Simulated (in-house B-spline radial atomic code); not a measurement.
Ionising Es VII (Es6+) with different functionals

Computed with a radial B-spline atomic code at the basis-set limit: scalar-relativistic (spin-free X2C) Hamiltonian, Fermi nucleus of rms radius 5.85048 fm, spin-polarised at highest spin, spherical fractional occupations for the functionals, the average over the highest-spin determinants for Hartree-Fock. The ionisation energy is the difference of two self-consistent energies, [Rn] 5f7 → [Rn] 5f6, without Breit or QED terms; ε is the level of the shell that loses the electron (its least bound occupied spin orbital). There is no spin-orbit coupling in this Hamiltonian.

Hybrids are left out here: with spherical fractional occupations of an open shell their exact exchange keeps a self-interaction that integer-occupation calculations don't have.

```csv
method,rung,ΔSCF (eV),-ε(5f) (eV)
Hartree-Fock,Hartree-Fock,?,?
LDA VWN5,LDA,98.34,88.61
LDA PW92,LDA,98.33,88.60
LDA exchange-only,LDA,96.61,86.92
PBE,GGA,98.22,88.49
PBEsol,GGA,98.21,88.48
BLYP,GGA,97.85,88.11
RPBE,GGA,98.20,88.46
PW91,GGA,?,?
BP86,GGA,98.24,88.51
AM05,GGA,98.22,88.48
OLYP,GGA,98.94,89.17
TPSS,meta-GGA,98.24,88.51
SCAN,meta-GGA,98.35,88.65
r2SCAN,meta-GGA,98.92,89.22
revTPSS,meta-GGA,98.23,88.50
```

Problem. What does PW91 give?

Solution. ΔSCF 98.28 eV, and -ε(5f) = 88.54 eV.

Problem. What does Hartree-Fock give?

Solution. ΔSCF 96.93 eV, and -ε(5f) = 99.31 eV.

Problem. How do they compare with the NIST value?

Solution. NIST lists 97 eV ± 2 (tabulated theory, ground level to ground level). Errors run from -0.39 to +1.94 eV; all lie within about twice that uncertainty, so the table can't rank the methods. Hartree-Fock also lacks correlation.

Timing: 16 timed runs behind this needed 0.31 to 2.6 s of wall time each (median 0.36 s), on one thread (processor not recorded).
